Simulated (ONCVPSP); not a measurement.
PBE ONCV dataset for Mg, scalar-relativistic all-electron reference.

ONCVPSP 4.0.1 input, shortened (lines: element, Z, core and valence counts, functional; n l f; lmax; l rc ep ncon nbas qcut; lloc lpopt rc5 dvloc0; l nproj debl; icmod fcfact rcfact), PBE, scalar-relativistic:

```
  Mg 12.00    1    4        4      upf
    1    0    2.00
    2    0    2.00
    2    1    6.00
    3    0    1.75
    3    1    0.25
    1
    0    1.10    0.00    4    7    9.00
    1    1.55    0.00    3    7   11.30
    4    2    1.10    3.00
    0    2    1.80
    1    2    3.00
    0    0.00    0.00
```

Results:

| Item | Value |
| --- | --- |
| Cutoffs needed | 41 Ha and 47 Ha (the cutoffs (Ha) at which the residual kinetic energy of the hardest occupied pseudo-wave falls to 1 and 0.1 mHa per electron) |
| Ghost test | no bound ghost flagged; no localised positive-energy state flagged |
| Configuration tests | 1 of 4 tests not solved or not reliable |

Generation and tests took about 3.3 s on one core of a shared server CPU.
